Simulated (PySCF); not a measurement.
## Dipole moment and polarisability of In(OCMe2)H3

Species: In(OCMe2)H3, C₃H₉InO.
Structure used (PBE0-D3(BJ)/def2-SVP), in Å, numbered top down from 1:
```
atom  x, y, z in Å
In1   -0.528   -1.084   -2.382
O2    -0.483   -0.920   -0.012
C3    -0.022   -0.019    0.674
C4    -0.077   -0.113    2.165
C5     0.604    1.190    0.052
H6     0.940   -0.030    2.581
H7    -0.649    0.739    2.566
H8    -0.538   -1.058    2.475
H9    -0.121    1.651   -0.638
H10    1.452    0.864   -0.572
H11    0.946    1.927    0.789
H12    1.208   -0.964   -2.553
H13   -1.431    0.393   -2.619
H14   -1.320   -2.620   -2.484
```

Level: CAM-B3LYP/def2-SVPD (PySCF), static field, nuclei fixed, core orbitals frozen in the response. The polarisability tensor in these axes (au):

```
x   77.66  5.28  3.42
y    5.28 85.32  6.68
z    3.42  6.68 90.21
```

Task: What are the eigenvalues, a third of the trace, and Δα (Δα² = ½Σ(αi − αj)² over the three pairs)?

Result: Principal values 74.97, 81.52 and 96.70 au; mean 84.40 au = 12.51 Å³ = 13.92 × 10⁻⁴⁰ C²·m²/J; Δα = 19.31 au (23 % of the mean).

Task: What is the dipole moment, and where does it point?

Result: (1.40, 2.81, 4.65) D, 5.61 D in size, pointing from the negative to the positive side. Measured along this direction, the outermost atoms are H14 at the negative end and H6 and H7 at the positive end.

Task: Find the Langevin capture rate constant for H3+ (3.023 u) meeting this molecule (175.969 u), k = 2.342 × 10⁻⁹ cm³/s × √(α in Å³ / reduced mass in u).

Result: The reduced mass is 2.97 u, so k = 4.80 × 10⁻⁹ cm³/s. The formula leaves out the permanent dipole, which adds to the capture rate.

Task: In a dilute gas of rigid molecules at 350 K, how does the orientational term μ²/3kT compare with the electronic polarisability?

Result: In Gaussian units μ²/3kT = 217.07 Å³ against 12.51 Å³, a ratio of 17.36; the Debye molar polarisation (4π/3)N_A(α + μ²/3kT) is 579.1 cm³/mol, leaving out the vibrational part.

Task: Sum over states: ᾱ = Σ f/ω², ω in Eh. What share falls to these 10 lowest TDDFT singlets (eV, f)? 4.77, 0.0000; 5.63, 0.0433; 5.84, 0.0006; 6.11, 0.0050; 6.13, 0.0046; 6.92, 0.1805; 7.02, 0.1562; 7.61, 0.0008; 7.72, 0.1427; 7.88, 0.0015.

Result: They add up to 8.16 au, 9.7 % of the 84.40 au; the largest single term is 2.79 au, from the state at 6.92 eV. Terms in order: 0.00, 1.01, 0.01, 0.10, 0.09, 2.79, 2.35, 0.01, 1.77, 0.02 au. Higher excitations give the rest. The strengths listed sum to 0.535.

The structure is a single PBE0-D3(BJ)/def2-SVP conformer in the gas phase; no vibrational or solvent corrections. Atoms past krypton carry effective core potentials; spin–orbit coupling is left out.

Timing: the TDDFT CAM-B3LYP/def2-SVPD run behind this (14 atoms in its input) took 2.4 min of wall time on one thread of Arm Neoverse V1, with a peak memory of 1.1 GiB. The host was shared with other jobs, which can slow a run.
